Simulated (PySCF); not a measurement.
CH3CuNPS (singlet state).
Bonds: Cu1–P2, Cu1–N6, N6–C7, C7–S8. Hydrogens: H3, H4, H5 on P2.

Method: PySCF, PBE0-D3(BJ)/def2-SVP geometry optimisation, gas phase; density fitting, grid level 1; the optimiser is geomeTRIC in internal coordinates, started from a GFN2-xTB structure with every atom displaced at random (about 0.03 Å).

Step 0: E = -67310.3327 eV
```
atom  x, y, z in Å  |  force x, y, z in eV/Å
Cu1     0.0641   -0.0688   -0.1944   -0.186   0.165   0.128
P2     -0.0207   -0.0276    1.9964    1.634  -0.682  -0.822
H3      0.0351    1.1516    2.6993    0.102   1.057   0.370
H4      1.0630   -0.6936    2.6992   -0.595   0.225  -0.295
H5     -1.0880   -0.5433    2.6716   -1.029  -0.696   0.584
N6     -0.0083    0.0337   -2.0079    0.093  -0.153   1.559
C7      0.0354    0.0170   -3.1826   -0.077   0.139  -0.703
S8      0.0576    0.0454   -4.7653    0.057  -0.055  -0.820
```

Step 1: E = -67310.4364 eV
```
atom  x, y, z in Å  |  force x, y, z in eV/Å
Cu1     0.0527   -0.0466   -0.1848   -0.148   0.130   0.080
P2     -0.0029   -0.0269    1.9982    0.043  -0.038   0.003
H3      0.0635    1.2045    2.7048   -0.022  -0.047  -0.084
H4      1.0388   -0.7036    2.6781    0.030  -0.025   0.055
H5     -1.1039   -0.6051    2.6858    0.036   0.036  -0.066
N6     -0.0135    0.0454   -1.9974    0.100  -0.106  -0.028
C7      0.0315    0.0245   -3.1852   -0.058   0.076   0.076
S8      0.0720    0.0221   -4.7832    0.018  -0.027  -0.035
```

**Question.** Estimate the geometry and energy of step 2. (The exact step hangs on the optimiser's Hessian estimate; all steps are aligned on step 1, rigid shifts and turns removed.)

**Answer.** E = -67310.4415 eV, largest force 0.146 eV/Å
```
atom  x, y, z in Å  |  force x, y, z in eV/Å
Cu1     0.0398   -0.0332   -0.1811   -0.102   0.092   0.049
P2      0.0046   -0.0318    1.9971    0.039  -0.052   0.001
H3      0.0620    1.2026    2.6950    0.000  -0.019  -0.036
H4      1.0442   -0.7096    2.6836   -0.007   0.008   0.023
H5     -1.1021   -0.6051    2.6767    0.024   0.015  -0.036
N6     -0.0183    0.0512   -1.9936    0.076  -0.076  -0.053
C7      0.0289    0.0282   -3.1813   -0.036   0.043   0.036
S8      0.0792    0.0123   -4.7801    0.007  -0.011   0.015
```

The energy changes by -0.0051 eV. The first-order estimate −F·Δx gives -0.0065 eV and the mean of the old and new forces, exact on a quadratic surface, -0.0051 eV. The step makes an angle of 51° with the force vector and moves no atom by more than 0.019 Å.

The cost below is that of the whole optimisation. On an Arm Neoverse V1 with one thread, no GPU, on a shared host, this took 40 s of wall time and 0.45 GiB of memory at its peak.
